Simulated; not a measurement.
**Energy profile**

The step: C₂H₇BFN ([CH3][N]([CH3])[BH][F]) → C₂H₅BFN ([CH3][N]1[CH2][B]1[F]) + H₂; bonds formed: B1–C5, H2–H6; bonds broken: B1–H2, C5–H6 (atoms numbered as in the saddle structure below).

```json
{"atom": "B1", "x (Å)": "-0.6209", "y (Å)": "-0.1131", "z (Å)": "-1.0281"}
{"atom": "H2", "x (Å)": "-0.4313", "y (Å)": "-1.4135", "z (Å)": "-0.8551"}
{"atom": "N3", "x (Å)": "-0.3636", "y (Å)": "0.5544", "z (Å)": "0.2350"}
{"atom": "C4", "x (Å)": "-0.1699", "y (Å)": "-0.0450", "z (Å)": "1.5296"}
{"atom": "C5", "x (Å)": "0.7350", "y (Å)": "0.6909", "z (Å)": "-0.6603"}
{"atom": "H6", "x (Å)": "0.2754", "y (Å)": "-1.0164", "z (Å)": "-1.3521"}
{"atom": "F7", "x (Å)": "-1.5800", "y (Å)": "0.0922", "z (Å)": "-1.9621"}
{"atom": "H8", "x (Å)": "0.2110", "y (Å)": "0.6998", "z (Å)": "2.2339"}
{"atom": "H9", "x (Å)": "-1.1249", "y (Å)": "-0.4145", "z (Å)": "1.9077"}
{"atom": "H10", "x (Å)": "0.5450", "y (Å)": "-0.8828", "z (Å)": "1.5130"}
{"atom": "H11", "x (Å)": "0.8487", "y (Å)": "1.6508", "z (Å)": "-1.1575"}
{"atom": "H12", "x (Å)": "1.6755", "y (Å)": "0.1971", "z (Å)": "-0.4043"}
```

Electronic energies by CCSD(T) at an estimated basis limit (MP2 extrapolated from triple and quadruple zeta, plus CCSD(T) − MP2 in triple zeta), on PBE0-D4/def2-TZVP structures; C$_{2}$H$_{7}$BFN, closed shell; no counterpoise correction. Basis: def2-TZVPP and def2-QZVPP; cores frozen in the correlated methods. Extrapolation: Hartree–Fock as exp(−7.88 √X), correlation as X^−2.97.

(1) Give the profile in kJ/mol, counted from the start structure. (An estimate is asked for; the value comes from the calculation.)

No T1 diagnostic of these runs exceeds 0.013.

Answers

(1) By the calculation:
```csv
point,kJ/mol
start structure,0.0
saddle,344.3
end structure,250.2
"separated: C$_{2}$H$_{5}$BFN (linked as [CH3][N]1[CH2][B]1[F]; B1, N3, C4, C5, F7, H8, H9, H10, H11, H12; singlet) + H$_{2}$ (H2, H6; singlet)",253.4
```

For scale, one of the runs: CCSD(T)/def2-TZVPP, 253 basis functions, launched by `dft run in.yaml --threads 4 --pin off --events-out ev --progress --plain --max-ram 9574MiB`. Hardware: 4 CPU threads of an Arm Neoverse V1, shared host. Wall time 2.9 min; peak host memory 6 GiB.
